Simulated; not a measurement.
Dispersion coefficients C6 (hartree bohr^6) between ground-configuration atoms and ions, from the Casimir-Polder integral (3/pi) of alpha_A(iw) alpha_B(iw). Calculated with a radial shooting solver on a logarithmic mesh with Libxc functionals: non-relativistic Kohn-Sham, LB94 model potential, spin-polarised, spherical densities, point nucleus; open shells are filled with parallel spins first (spin-orbit coupling, left out, can overturn this in heavy ions). Response by self-consistent Sternheimer equations with the Hartree and adiabatic LDA kernel. For heavy and open-shell atoms this level of theory can miss by tens of per cent.

| C6 | Sg | Sg+ | Sg2+ | Sg3+ | Sg4+ | Sg5+ | Sg6+ |
|---|---|---|---|---|---|---|---|
| Sg | 1266 |  |  |  |  |  |  |
| Sg+ | 889.5 | 633.6 |  |  |  |  |  |
| Sg2+ | 550.3 | 397.1 | 253.3 |  |  |  |  |
| Sg3+ | 219.1 | 166.2 | 112.7 | 60.34 |  |  |  |
| Sg4+ | 161.2 | 123.4 | 84.98 | 47.34 | 37.54 |  |  |
| Sg5+ | 123.1 | 94.99 | 66.22 | 38.07 | 30.45 | 24.89 |  |
| Sg6+ | 97.26 | 75.52 | 53.18 | 31.32 | 25.24 | 20.76 | 17.41 |

Static polarisabilities (bohr^3): Sg ([Rn] 5f14 6d4 7s2) 94.90, Sg+ ([Rn] 5f14 6d3 7s2) 58.15, Sg2+ ([Rn] 5f14 6d3 7s1) 33.05, Sg3+ ([Rn] 5f14 6d3) 8.708, Sg4+ ([Rn] 5f14 6d2) 5.979, Sg5+ ([Rn] 5f14 6d1) 4.330, Sg6+ ([Rn] 5f14) 3.288. The combination rule 2 Ca Cb / ((alpha_b/alpha_a) Ca + (alpha_a/alpha_b) Cb) gives 104.5 for Sg5+-Sg, against 123.1 from the integral.

Time and hardware: 7 timed runs behind this took 2.5 to 3.6 s of wall time each (median 3.4 s), on one thread (processor not recorded).
